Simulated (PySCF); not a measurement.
Numbering as in the mapped SMILES `[CH3:1][CH:2]([CH3:3])[GeH:4]1[CH2:5][CH2:6][CH2:7]1` (H(Xn): hydrogen on atom n). Ha(C5), Ha(C6), Ha(C7) are cis to C2 on the ring; Hb(C5), Hb(C6), Hb(C7) are trans to C2 on the ring.

Geometry: PBE0-D3(BJ)/def2-SVP; GIAO shifts from PySCF 2.14.0 with density-fitted response routines, gas phase, non-relativistic, averaged over equivalent atoms.

At PBE0/pcSseg-1 (213 basis functions, 54 s wall time on 1 thread of an x86-64 server CPU, shared host):
```csv
atoms,δ (ppm)
C6,23.9
C1/C3,19.6
C2,19.2
C5/C7,15.6
Ge4,-4.3
H(Ge4),4.90
Hb(C6),2.20
Ha(C6),2.09
Ha(C5)/Ha(C7),1.58
Hb(C5)/Hb(C7),1.25
H(C1)/H(C3),1.14
H(C2),1.02
```

Chemical shifts δ = σref − σ; TMS for 13C (σ = 184.41 ppm) and 1H (σ = 31.27 ppm); 73Ge (σ = 1330.28 ppm) vs GeMe4, all at this level.

Task: Estimate the result of repeating the calculation with mPW1PW91/pcSseg-1.

Result: 
```csv
atoms,δ at mPW1PW91/pcSseg-1,change
C6,24.1,+0.2
C1/C3,19.7,+0.1
C2,19.3,+0.1
C5/C7,15.8,+0.2
Ge4,-3.6,+0.7
H(Ge4),4.87,-0.03
Hb(C6),2.19,-0.01
Ha(C6),2.08,-0.01
Ha(C5)/Ha(C7),1.58,+0.00
Hb(C5)/Hb(C7),1.25,+0.00
H(C1)/H(C3),1.14,+0.00
H(C2),1.01,-0.01
```

Shifts are taken against calculated references (same method and geometry level): 13C (183.54 ppm), 1H (31.32 ppm) vs TMS; GeMe4 for 73Ge (1324.55 ppm).

The largest change is at Ge4 (germanium bonded to 3 C, H, in a 4-membered ring). Cost: 213 basis functions, 55 s wall time on 1 thread of an x86-64 server CPU, shared host. The order of the carbon signals is the same at both levels.

Relativistic effects, spin–orbit coupling among them, are left out; they matter for Ge and for the light atoms bonded to it.
